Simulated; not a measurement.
Reactions of `[CH3][Al]([Cl])[BH]S`.

Program: an electronic-structure code. Geometries: PBE0-D4/def2-TZVP. ΔE: electronic, gas phase. CCSD(T)/CBS adds triple-zeta CCSD(T) − MP2 to the extrapolated MP2 energy (def2 sets, frozen cores). This one scheme is used for every species, atoms too. DFT in def2-TZVPP. B3LYP here is the variant with VWN-RPA as its local correlation; programs differ in this. Open shells (•) are unrestricted, without spin–orbit coupling. Spin–orbit coupling would lower the free atoms: a little for Al, B, C, Cl, S. One conformer a species, not always the lowest.

| reaction | LDA (SPW92) (kcal/mol) | PBE-D4 (kcal/mol) | B3LYP-D4 (kcal/mol) |
| --- | --- | --- | --- |
| `[CH3][Al]([Cl])[BH]S` + PH₃ → `PBS` + `[CH3][AlH][Cl]` | -9.8 | -8.8 | -9.0 |
| `[CH3][Al]([Cl])[BH]S` → Al• + B• + C• + Cl• + 5 H• + S• | 916.0 | 824.1 | 810.0 |
| `[CH3][Al]([Cl])[BH]S` + H₂ → `[CH3][AlH][BH]S` + HCl | 36.5 | 37.5 | 38.1 |
| `[CH3][Al]([Cl])[BH]S` + CH₃OH → `COBS` + `[CH3][AlH][Cl]` | -35.0 | -31.9 | -35.2 |
| `[CH3][Al]([Cl])[BH]S` + HCl → `SBCl` + `[CH3][AlH][Cl]` | -23.5 | -22.6 | -24.1 |

Task: Give the CCSD(T)/CBS values in the same order. (An estimate is asked.)

Result: Computed: -8.5, 811.8, 38.8, -33.5, -23.1 kcal/mol.

Largest T1 diagnostic: 0.018, for Al•.

Wall times of runs on species here (2 to 10 atoms): PBE-D4/def2-TZVPP single point (10 runs), 0.1 to 6 s each; PBE0-D4/def2-TZVP vibrational analysis (10 runs), 0.15 s to 4.2 min each. They ran on 2 to 4 threads of various AMD EPYC, Arm Neoverse and Intel Xeon processors (where recorded). Some hosts were shared, and the program was a development build.
